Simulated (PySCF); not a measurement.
## NQR parameters of trans-PtH2(CNMe)2, C₄H₈N₂Pt

Bonds: Pt1-C3 1.930 Å, Pt1-C10 1.930 Å, C3-N4 1.168 Å, N4-C5 1.402 Å, C10-N11 1.168 Å, N11-C12 1.402 Å. Pt1 carries H2, H9; C5 carries H6, H7, H8; C12 carries H13, H14, H15.

[PySCF integrals, density fitting: field gradients with picture change; PBE0/pcSseg-1 (x2c-TZVPall-2c with s functions decontracted on Pt), two-component X2C with spin–orbit coupling (screened-nuclear two-electron part), no solvent, Gaussian nuclear model, PBE0-D3(BJ)/def2-SVP geometry]

Quadrupole moments (barn): 14N 0.02044.

Task: Give Vzz, the asymmetry η and eQq/h.

Result: 
```json
{"nucleus": "14N", "atoms": "N4/N11", "Vzz (au)": "0.288", "η": "0.75", "eQq/h (MHz)": "1.38"}
```

Task: What do the heavy atoms' gradients become without picture change?

Result: 
```tsv
atoms	with picture change	without
Pt1	7.968	10.786
```

Vzz in au. Without picture change the untransformed operator acts on decoupled orbitals, whose amplitude near the nucleus is too large.

Cost: the PySCF run behind this (15 atoms in its input) took 10 min of wall time on one thread of Arm Neoverse V1, with a peak memory of 1.8 GiB. The host was shared with other jobs, which can slow a run.
